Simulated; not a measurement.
Tm4+, 65 electrons, occupied as [Kr] 4d10 4f11 5s2 5p4 6p2 (not the ground configuration).

Calculated with a radial shooting solver on a logarithmic mesh with Libxc functionals: Dirac Kohn-Sham, BLYP, spin-unpolarised, spherical densities, finite nucleus; open shells fill j = l - 1/2 first; Fermi nuclear charge, rms radius 5.2256 fm.

Energy parts (eV):
part                      energy
total                 -369393.07
kinetic                408992.09
electron-nucleus      -911171.91
Hartree                140544.70
exchange-correlation    -7757.94

Orbitals (lengths in bohr, moments of r in powers of bohr; <r^-3> diverges for s and p1/2; r(max) is where P^2 peaks):
orbital	occ.	eigenvalue (eV)	r(max)	<r^2>	<r^-3>	<1/r>
1s1/2	2	-59279.32	0.01261	0.0005486	-	79.07
2s1/2	2	-10054.58	0.07207	0.008457	-	19.05
2p1/2	2	-9588.546	0.05402	0.006088	-	19.03
2p3/2	4	-8608.106	0.06034	0.007304	12820	16.42
3s1/2	2	-2314.798	0.2035	0.05573	-	6.978
3p1/2	2	-2109.372	0.1912	0.05148	-	6.895
3p3/2	4	-1902.398	0.2043	0.05828	2813	6.227
3d3/2	4	-1551.253	0.1611	0.04578	480.3	6.114
3d5/2	6	-1506.022	0.1648	0.04766	418.0	5.951
4s1/2	2	-512.2580	0.4645	0.2790	-	2.926
4p1/2	2	-429.5347	0.4661	0.2904	-	2.818
4p3/2	4	-382.5078	0.4940	0.3275	639.8	2.587
4d3/2	4	-246.1299	0.4951	0.3656	94.22	2.370
4d5/2	6	-237.5168	0.5041	0.3799	80.56	2.313
4f5/2	6	-71.2400	0.4855	0.6040	13.31	1.832
4f7/2	5	-69.8684	0.4904	0.6201	12.78	1.810
5s1/2	2	-113.7169	1.062	1.512	-	1.155
5p1/2	2	-89.1172	1.138	1.804	-	1.047
5p3/2	2	-81.7054	1.210	2.035	100.7	0.9735
5d3/2	0	-47.5929	1.477	3.317	9.952	0.7520
5d5/2	0	-46.6937	1.505	3.432	8.529	0.7378
5f5/2	0	-20.4181	2.726	10.87	0.6858	0.4079
5f7/2	0	-20.3488	2.742	10.96	0.6766	0.4066
6s1/2	0	-39.4394	2.400	7.185	-	0.5115
6p1/2	2	-32.4326	2.681	8.981	-	0.4573
6p3/2	0	-30.8056	2.817	9.828	22.61	0.4354
7p1/2	0	-16.5932	5.140	29.09	-	0.2599
7p3/2	0	-15.9588	5.334	31.19	8.901	0.2505

The highest occupied level is 6p1/2 at -32.433 eV. The configuration is held as typed, so some empty levels lie below it. The density falls to 0.001 e/bohr^3 at r = 4.26 bohr. Summed over all electrons, <r^2> = 42.55 bohr^2, which gives a Langevin (diamagnetic) susceptibility term of -33.7 x 10^-6 cm^3/mol.

Cost: the run behind this took 0.17 s on one thread (processor not recorded).
